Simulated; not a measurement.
The numbers below are computed, except where a source is named.
Fm, 100 electrons, occupied as [Rn] 5f12 7s2 (the NIST ground configuration). Level of theory: scalar-relativistic Kohn-Sham, r2SCAN, spin-polarised, spherical densities, finite nucleus; open shells are filled with parallel spins first (spin-orbit coupling, left out, can overturn this in heavy ions); meta-GGA in the generalised Kohn-Sham scheme; Fermi nuclear charge, rms radius 5.89 fm (estimated from 0.836 A^(1/3) + 0.57 fm) (a radial shooting solver on a logarithmic mesh with Libxc functionals).

Normalised radial functions P(r) = r R(r), r in bohr:

r,7s up
0.001814,0.0327
0.002955,0.0387
0.004776,0.0400
0.00778,0.0303
0.01257,0.0032
0.02048,-0.0381
0.0331,-0.0587
0.05392,-0.0043
0.08714,0.0800
0.142,0.0001
0.2294,-0.1111
0.3737,0.1064
0.604,0.0534
0.9761,-0.2505
1.59,0.0589
2.57,0.5054
4.186,0.5047
6.765,0.1951
11.02,0.0217

7s up: eigenvalue -4.170 eV, 6 radial nodes at r = 0.0131, 0.0551, 0.142, 0.309, 0.647, 1.51 bohr, <r> = 3.88 bohr, 90 % of the charge inside 5.76 bohr.

The run behind this took 0.36 s of wall time on one thread (processor not recorded).
